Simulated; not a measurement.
Mg2+, 10 electrons, occupied as [He] 2s1.75 2p6 3d0.25 (fractional occupations, a model configuration).

All-electron calculation, non-relativistic Kohn-Sham, RPBE, spin-polarised, spherical densities, point nucleus; open shells are filled with parallel spins first. Program: a radial shooting solver on a logarithmic mesh with Libxc functionals.

Energy parts (eV):
| part | energy |
|---|---|
| total | -5397.769 |
| kinetic | 5388.921 |
| electron-nucleus | -12691.322 |
| Hartree | 2335.074 |
| exchange-correlation | -430.442 |

Orbitals (lengths in bohr, moments of r in powers of bohr; <r^-3> diverges for s and p1/2; r(90%) holds 90 % of the orbital's charge):
orbital	occ.	eigenvalue (eV)	<r>	<r^-3>	r(90%)
1s up	1	-1284.845	0.1308	-	0.234
1s down	1	-1284.535	0.1308	-	0.234
2s up	1	-104.9780	0.6901	-	1.09
2s down	0.75	-104.2932	0.6909	-	1.09
2p up	3	-71.8968	0.6738	26.13	1.14
2p down	3	-71.2801	0.6745	26.13	1.14
3s up	0	-20.7740	2.441	-	3.65
3p up	0	-15.3132	2.862	2.015	4.33
3d up	0.25	-9.2090	3.850	0.06447	5.94
4f up	0	-4.5998	7.035	0.006137	10.1

The highest occupied level is 3d up at -9.209 eV. The configuration is held as typed, so some empty levels lie below it. Virial ratio -V/T = 2.00164.

The calculation behind this took 0.12 s of wall time on one thread of Intel Xeon Platinum 8375C. The host was shared with other jobs, which can slow a run.
